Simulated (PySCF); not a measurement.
PySCF input for CH₂Cl, SMILES [CH2]Cl (connectivity only; charge and spin as stated), charge +1, multiplicity 1, PBE/def2-TZVPD. Coordinates come from a B3LYP-D3(BJ)/def2-TZVP optimisation. The spin state was assumed, not searched. The isomer is the one that the SMILES or the coordinates give; other isomers of the formula were not compared.

```python
import numpy as np
from pyscf import gto, scf, dft, lo
from pyscf.data import radii
from pyscf.prop.polarizability import rks as pol

mol = gto.M(
    atom='''
    C     0.00000000    0.00000000    1.04113563
    Cl   -0.00000000    0.00000000   -0.55266741
    H    -0.00000000    0.95021798    1.57426607
    H    -0.00000000   -0.95021798    1.57426607
    ''',
    basis='def2-TZVPD',
    charge=1,
    spin=0,
    symmetry=True,
    max_memory=1600,
    verbose=4,
)
mf = dft.RKS(mol, xc='pbe').density_fit(auxbasis='def2-universal-jkfit')
mf.grids.level = 3
mf.conv_tol = 1e-10
mf.max_cycle = 100
mf.kernel()
mf.analyze()

# [left out here: the lines that compute and print the populations, bond orders and multipoles]
```

It prints:

```
PySCF version 2.14.0

[INPUT] verbose = 4
[INPUT] num. atoms = 4
[INPUT] num. electrons = 24
[INPUT] charge = 1
[INPUT] spin (= nelec alpha-beta = 2S) = 0
[INPUT] symmetry True subgroup None
[INPUT] Mole.unit = angstrom
[INPUT] Symbol           X                Y                Z      unit          X                Y                Z       unit  Magmom
[INPUT]  1 C      0.000000000000   0.000000000000   1.041135630000 AA    0.000000000000   0.000000000000   1.967461199227 Bohr   0.0
[INPUT]  2 Cl     0.000000000000   0.000000000000  -0.552667410000 AA    0.000000000000   0.000000000000  -1.044390042873 Bohr   0.0
[INPUT]  3 H      0.000000000000   0.950217980000   1.574266070000 AA    0.000000000000   1.795651740837   2.974931719495 Bohr   0.0
[INPUT]  4 H      0.000000000000  -0.950217980000   1.574266070000 AA    0.000000000000  -1.795651740837   2.974931719495 Bohr   0.0

nuclear repulsion = 47.6962399529673
point group symmetry = C2v
symmetry origin: [ 0.00000000e+00  0.00000000e+00 -3.77945209e-09]
symmetry axis x: [1. 0. 0.]
symmetry axis y: [0. 1. 0.]
symmetry axis z: [0. 0. 1.]
num. orbitals of irrep A1 = 44
num. orbitals of irrep A2 = 10
num. orbitals of irrep B1 = 21
num. orbitals of irrep B2 = 26
number of shells = 39
number of NR pGTOs = 146
number of NR cGTOs = 101
basis = def2-TZVPD
ecp = {}


[settings echo left out]
init E= -499.379076213887
HOMO (B2) = -0.316596427462875  LUMO (B1) = -0.183943346855841  gap/eV = 3.60967
cycle= 1 E= -498.897493371841  delta_E= 0.482  |g|= 0.216  |ddm|= 1.42
HOMO (B2) = -0.586515849334718  LUMO (B1) = -0.499820594760331  gap/eV = 2.35910
cycle= 2 E= -498.873467220024  delta_E= 0.024  |g|= 0.374  |ddm|= 0.535
HOMO (B2) = -0.581312375992217  LUMO (B1) = -0.462909845452389  gap/eV = 3.22190
cycle= 3 E= -498.904176334383  delta_E= -0.0307  |g|= 0.154  |ddm|= 0.302
HOMO (B2) = -0.564463055487396  LUMO (B1) = -0.457247399502416  gap/eV = 2.91749
cycle= 4 E= -498.909999065605  delta_E= -0.00582  |g|= 0.0246  |ddm|= 0.128
HOMO (B2) = -0.565706164475186  LUMO (B1) = -0.456004040534669  gap/eV = 2.98515
cycle= 5 E= -498.910171448353  delta_E= -0.000172  |g|= 0.0036  |ddm|= 0.0236
HOMO (B2) = -0.565325283600449  LUMO (B1) = -0.455923875946004  gap/eV = 2.97696
cycle= 6 E= -498.910175143128  delta_E= -3.69e-06  |g|= 0.000691  |ddm|= 0.00338
HOMO (B2) = -0.565330991540309  LUMO (B1) = -0.455945323994991  gap/eV = 2.97654
cycle= 7 E= -498.91017525576  delta_E= -1.13e-07  |g|= 0.000197  |ddm|= 0.000647
HOMO (B2) = -0.565349217285776  LUMO (B1) = -0.455953283304952  gap/eV = 2.97681
cycle= 8 E= -498.910175269318  delta_E= -1.36e-08  |g|= 8.13e-06  |ddm|= 0.00017
HOMO (B2) = -0.565348316793534  LUMO (B1) = -0.455951858963843  gap/eV = 2.97683
cycle= 9 E= -498.910175269333  delta_E= -1.52e-11  |g|= 8.69e-07  |ddm|= 8.72e-06
HOMO (B2) = -0.565348296697364  LUMO (B1) = -0.455951670050228  gap/eV = 2.97683
Extra cycle  E= -498.91017526933  delta_E= 2.84e-12  |g|= 1.73e-06  |ddm|= 1.74e-06
converged SCF energy = -498.91017526933
**** SCF Summaries ****
Total Energy =                        -498.910175269330125
Nuclear Repulsion Energy =              47.696239952967304
One-electron Energy =                 -774.127700574650930
Two-electron Energy =                  227.521285352353544
Two-electron Coulomb Energy =          261.346909881700014
DFT Exchange-Correlation Energy =      -33.825624529346470
HOMO-LUMO gap [eV] =                     2.976833836981042
Wave-function symmetry = A1
occupancy for each irrep:     A1   A2   B1   B2
                               7    0    2    3
**** MO energy ****
MO #1 (A1 #1), energy= -101.011599953461 occ= 2
MO #2 (A1 #2), energy= -10.3007008682413 occ= 2
MO #3 (A1 #3), energy= -9.52270618284271 occ= 2
MO #4 (A1 #4), energy= -7.34443208232778 occ= 2
MO #5 (B1 #1), energy= -7.34211965489708 occ= 2
MO #6 (B2 #1), energy= -7.33195882207282 occ= 2
MO #7 (A1 #5), energy= -1.1459494286092 occ= 2
MO #8 (A1 #6), energy= -0.891255487023813 occ= 2
MO #9 (B2 #2), energy= -0.730572950923456 occ= 2
MO #10 (A1 #7), energy= -0.720027611679509 occ= 2
MO #11 (B1 #2), energy= -0.650622240768564 occ= 2
MO #12 (B2 #3), energy= -0.565348296697364 occ= 2
MO #13 (B1 #3), energy= -0.455951670050228 occ= 0
MO #14 (A1 #8), energy= -0.255307998868897 occ= 0
MO #15 (A1 #9), energy= -0.19089987074738 occ= 0
MO #16 (B2 #4), energy= -0.161222506891439 occ= 0
MO #17 (A1 #10), energy= -0.146051082593104 occ= 0
MO #18 (B1 #4), energy= -0.121617270895824 occ= 0
MO #19 (A1 #11), energy= -0.119413823091076 occ= 0
MO #20 (A2 #1), energy= -0.105794012022316 occ= 0
MO #21 (A1 #12), energy= -0.0901084321818182 occ= 0
MO #22 (B2 #5), energy= -0.0881261846218617 occ= 0
MO #23 (B2 #6), energy= -0.0546770439479101 occ= 0
MO #24 (A1 #13), energy= -0.0305937927741766 occ= 0
MO #25 (B1 #5), energy= -0.027478646027015 occ= 0
MO #26 (B1 #6), energy= -0.0174055836266878 occ= 0
MO #27 (A2 #2), energy= 0.0157225364011244 occ= 0
MO #28 (A1 #14), energy= 0.0341996585404473 occ= 0
MO #29 (A1 #15), energy= 0.049664136884229 occ= 0
MO #30 (B2 #7), energy= 0.0507223480896002 occ= 0
MO #31 (B1 #7), energy= 0.0872542122281157 occ= 0
MO #32 (A1 #16), energy= 0.0897285174253321 occ= 0
MO #33 (B2 #8), energy= 0.113006689571536 occ= 0
MO #34 (A1 #17), energy= 0.113920394907517 occ= 0
MO #35 (B2 #9), energy= 0.13709202020183 occ= 0
MO #36 (B1 #8), energy= 0.168203885037347 occ= 0
MO #37 (A1 #18), energy= 0.174561498028702 occ= 0
MO #38 (A2 #3), energy= 0.193891081421686 occ= 0
MO #39 (A1 #19), energy= 0.202956526562875 occ= 0
MO #40 (B2 #10), energy= 0.234202106732319 occ= 0
MO #41 (B1 #9), energy= 0.263931976134925 occ= 0
MO #42 (A2 #4), energy= 0.265559371406053 occ= 0
MO #43 (A1 #20), energy= 0.283748111940529 occ= 0
MO #44 (B2 #11), energy= 0.310570109265901 occ= 0
MO #45 (A1 #21), energy= 0.327507453977045 occ= 0
MO #46 (B1 #10), energy= 0.383822958520129 occ= 0
MO #47 (A1 #22), energy= 0.410594771739341 occ= 0
MO #48 (B2 #12), energy= 0.437249305051248 occ= 0
MO #49 (A1 #23), energy= 0.437998613783215 occ= 0
MO #50 (A1 #24), energy= 0.489729540555576 occ= 0
MO #51 (A2 #5), energy= 0.511187604250375 occ= 0
MO #52 (B2 #13), energy= 0.541947061447033 occ= 0
MO #53 (B1 #11), energy= 0.640408664493366 occ= 0
MO #54 (A1 #25), energy= 0.685530766944531 occ= 0
MO #55 (B2 #14), energy= 0.720838549134742 occ= 0
MO #56 (A1 #26), energy= 0.78187339799393 occ= 0
MO #57 (A1 #27), energy= 0.970370423851481 occ= 0
MO #58 (B1 #12), energy= 1.13235085040097 occ= 0
MO #59 (A1 #28), energy= 1.33142790674396 occ= 0
MO #60 (B2 #15), energy= 1.3839805312322 occ= 0
MO #61 (A2 #6), energy= 1.41338381567298 occ= 0
MO #62 (B2 #16), energy= 1.46435165092196 occ= 0
MO #63 (B1 #13), energy= 1.49962820974941 occ= 0
MO #64 (A1 #29), energy= 1.50258228020959 occ= 0
MO #65 (B1 #14), energy= 1.52372234834869 occ= 0
MO #66 (A1 #30), energy= 1.53748309150869 occ= 0
MO #67 (B2 #17), energy= 1.54976637632165 occ= 0
MO #68 (A2 #7), energy= 1.55364098636056 occ= 0
MO #69 (A1 #31), energy= 1.60428676873247 occ= 0
MO #70 (B1 #15), energy= 1.67953461244837 occ= 0
MO #71 (B2 #18), energy= 1.68363393708471 occ= 0
MO #72 (A1 #32), energy= 1.69102315721884 occ= 0
MO #73 (A1 #33), energy= 1.82706206746473 occ= 0
MO #74 (B1 #16), energy= 1.86409115807179 occ= 0
MO #75 (A2 #8), energy= 1.90633555803403 occ= 0
MO #76 (B2 #19), energy= 1.98349299485777 occ= 0
MO #77 (B1 #17), energy= 2.05767995053713 occ= 0
MO #78 (A1 #34), energy= 2.06132600252636 occ= 0
MO #79 (B2 #20), energy= 2.12384808646743 occ= 0
MO #80 (A1 #35), energy= 2.21538368910758 occ= 0
MO #81 (B2 #21), energy= 2.24802183919152 occ= 0
MO #82 (A1 #36), energy= 2.36831423272963 occ= 0
MO #83 (A1 #37), energy= 2.47723939604335 occ= 0
MO #84 (B2 #22), energy= 2.5850968428528 occ= 0
MO #85 (A2 #9), energy= 2.65859876863425 occ= 0
MO #86 (B1 #18), energy= 2.72824809977486 occ= 0
MO #87 (B1 #19), energy= 2.75670429948657 occ= 0
MO #88 (A2 #10), energy= 2.82588128312361 occ= 0
MO #89 (B2 #23), energy= 2.90404356947001 occ= 0
MO #90 (A1 #38), energy= 3.05031219007915 occ= 0
MO #91 (B1 #20), energy= 3.22119543105414 occ= 0
MO #92 (A1 #39), energy= 3.27301601729765 occ= 0
MO #93 (B2 #24), energy= 3.39713887409663 occ= 0
MO #94 (A1 #40), energy= 3.67717075136826 occ= 0
MO #95 (B2 #25), energy= 3.76873478615529 occ= 0
MO #96 (A1 #41), energy= 4.12136170393835 occ= 0
MO #97 (B1 #21), energy= 10.3495210156794 occ= 0
MO #98 (B2 #26), energy= 10.4817977946557 occ= 0
MO #99 (A1 #42), energy= 10.7951926825228 occ= 0
MO #100 (A1 #43), energy= 21.4717064224346 occ= 0
MO #101 (A1 #44), energy= 25.7712408900714 occ= 0
 ** Mulliken pop on meta-lowdin orthogonal AOs  **
 ** Mulliken pop  **
pop of  0 C 1s            1.99986
pop of  0 C 2s            1.15202
pop of  0 C 3s            0.00624
pop of  0 C 4s            0.00092
pop of  0 C 5s            0.00013
pop of  0 C 6s            0.00037
pop of  0 C 2px           0.52473
pop of  0 C 2py           1.25866
pop of  0 C 2pz           0.97989
pop of  0 C 3px           0.00144
pop of  0 C 3py           0.00556
pop of  0 C 3pz           0.00907
pop of  0 C 4px           0.00078
pop of  0 C 4py           0.00197
pop of  0 C 4pz           0.00019
pop of  0 C 3dxy          0.00000
pop of  0 C 3dyz          0.00196
pop of  0 C 3dz^2         0.00627
pop of  0 C 3dxz          0.00314
pop of  0 C 3dx2-y2       0.00221
pop of  0 C 4dxy          0.00000
pop of  0 C 4dyz          0.00087
pop of  0 C 4dz^2         0.00009
pop of  0 C 4dxz          0.00009
pop of  0 C 4dx2-y2       0.00011
pop of  0 C 5dxy          0.00000
pop of  0 C 5dyz          0.00092
pop of  0 C 5dz^2         0.00012
pop of  0 C 5dxz          0.00181
pop of  0 C 5dx2-y2       0.00035
pop of  0 C 4f-3          0.00065
pop of  0 C 4f-2          0.00000
pop of  0 C 4f-1          0.00064
pop of  0 C 4f+0          0.00227
pop of  0 C 4f+1          0.00068
pop of  0 C 4f+2          0.00088
pop of  0 C 4f+3          0.00005
pop of  1 Cl 1s           1.99999
pop of  1 Cl 2s           1.99962
pop of  1 Cl 3s           1.81799
pop of  1 Cl 4s           0.00420
pop of  1 Cl 5s           0.00079
pop of  1 Cl 6s           0.00051
pop of  1 Cl 2px          1.99987
pop of  1 Cl 2py          1.99991
pop of  1 Cl 2pz          1.99987
pop of  1 Cl 3px          1.44899
pop of  1 Cl 3py          1.95140
pop of  1 Cl 3pz          1.20026
pop of  1 Cl 4px          0.00792
pop of  1 Cl 4py          0.00808
pop of  1 Cl 4pz          0.01266
pop of  1 Cl 5px          0.00011
pop of  1 Cl 5py          0.00010
pop of  1 Cl 5pz          0.00143
pop of  1 Cl 6px          0.00002
pop of  1 Cl 6py          0.00006
pop of  1 Cl 6pz          0.00033
pop of  1 Cl 7px          0.00001
pop of  1 Cl 7py          0.00001
pop of  1 Cl 7pz          0.00025
pop of  1 Cl 3dxy         0.00000
pop of  1 Cl 3dyz         0.00400
pop of  1 Cl 3dz^2        0.01440
pop of  1 Cl 3dxz         0.00869
pop of  1 Cl 3dx2-y2      0.00015
pop of  1 Cl 4dxy         0.00000
pop of  1 Cl 4dyz         0.00155
pop of  1 Cl 4dz^2        0.00009
pop of  1 Cl 4dxz         0.00001
pop of  1 Cl 4dx2-y2      0.00001
pop of  1 Cl 5dxy         0.00000
pop of  1 Cl 5dyz         0.00023
pop of  1 Cl 5dz^2        0.00077
pop of  1 Cl 5dxz         0.00000
pop of  1 Cl 5dx2-y2      0.00002
pop of  1 Cl 4f-3         0.00002
pop of  1 Cl 4f-2         0.00000
pop of  1 Cl 4f-1         0.00025
pop of  1 Cl 4f+0         0.00093
pop of  1 Cl 4f+1         0.00037
pop of  1 Cl 4f+2         0.00002
pop of  1 Cl 4f+3         0.00001
pop of  2 H 1s            0.75458
pop of  2 H 2s            0.00874
pop of  2 H 3s            0.00502
pop of  2 H 2px           0.00010
pop of  2 H 2py           0.00124
pop of  2 H 2pz           0.00168
pop of  2 H 3px           0.00055
pop of  2 H 3py           0.00105
pop of  2 H 3pz           0.00164
pop of  3 H 1s            0.75458
pop of  3 H 2s            0.00874
pop of  3 H 3s            0.00502
pop of  3 H 2px           0.00010
pop of  3 H 2py           0.00124
pop of  3 H 2pz           0.00168
pop of  3 H 3px           0.00055
pop of  3 H 3py           0.00105
pop of  3 H 3pz           0.00164
 [note: PySCF takes these on meta-Lowdin orbitals]
 ** Mulliken atomic charges  **
charge of    0C =      0.03509
charge of    1Cl =      0.51410
charge of    2H =      0.22540
charge of    3H =      0.22540

WARN: System has nonzero charge 1; the dipole moment is origin-dependent.
Location of origin: [0. 0. 0.]

Dipole moment(X, Y, Z, Debye):  0.00000,  0.00000,  2.56852
Mulliken charges [0.0693 0.2879 0.3214 0.3214] spin [0. 0. 0. 0.]
lowdin charges [-0.2129  1.0393  0.0868  0.0868] spin [0. 0. 0. 0.]
meta_lowdin charges [0.0351 0.5141 0.2254 0.2254] spin [0. 0. 0. 0.]
IAO charges [-0.0589  0.529   0.2649  0.2649] spin [0. 0. 0. 0.]
bond order C1-Cl2: Mayer 1.613, Wiberg (Lowdin) 2.874
bond order C1-H3: Mayer 0.866, Wiberg (Lowdin) 0.935
bond order Cl2-H3: Mayer -0.001, Wiberg (Lowdin) 0.228
bond order C1-H4: Mayer 0.866, Wiberg (Lowdin) 0.935
bond order Cl2-H4: Mayer -0.001, Wiberg (Lowdin) 0.228
bond order H3-H4: Mayer 0.010, Wiberg (Lowdin) 0.113
dipole / D [ 0.     -0.      2.5685] traceless quadrupole (Buckingham) / D A [[-4.1565  0.      0.    ]
 [ 0.     -2.7497  0.    ]
 [ 0.      0.      6.9062]]
ESP charges [0.0071 0.4823 0.2553 0.2553]
Isotropic polarizability 21.4511333379
Polarizability anisotropy 12.8694105653
```

The run converged.

Cost: about 7 core-seconds (a rough figure).
